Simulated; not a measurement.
Input:

Input:
```yaml
crystal:
  periodic: [false, false, false]
  atoms:
    - {symbol: C, position_ang: [-1.09865566, -0.37908166, -0.24605104]}
    - {symbol: C, position_ang: [0.17505984, -0.21672160, -0.05439211]}
    - {symbol: O, position_ang: [-0.27210970, 1.07538054, 0.22168175]}
    - {symbol: H, position_ang: [1.22221669, -0.52580120, -0.00945794]}
basis:
  gaussian:
    orbitals: def2-TZVP
hamiltonian:
  xc: b3lyp
  dispersion: d3bj
total_charge: -1
relax: {f_tol: 0.002, max_steps: 150}
```

What final total energy does it print?

-152.07352 Eh (B3LYP-D3(BJ)/def2-TZVP). This is the energy of the open-chain ketenyl anion, HCCO⁻, not of the starting three-membered ring: during the relaxation the ring opens and the hydrogen moves to the other carbon. The basis has 99 functions. The run takes about 27 core-seconds (a rough figure).
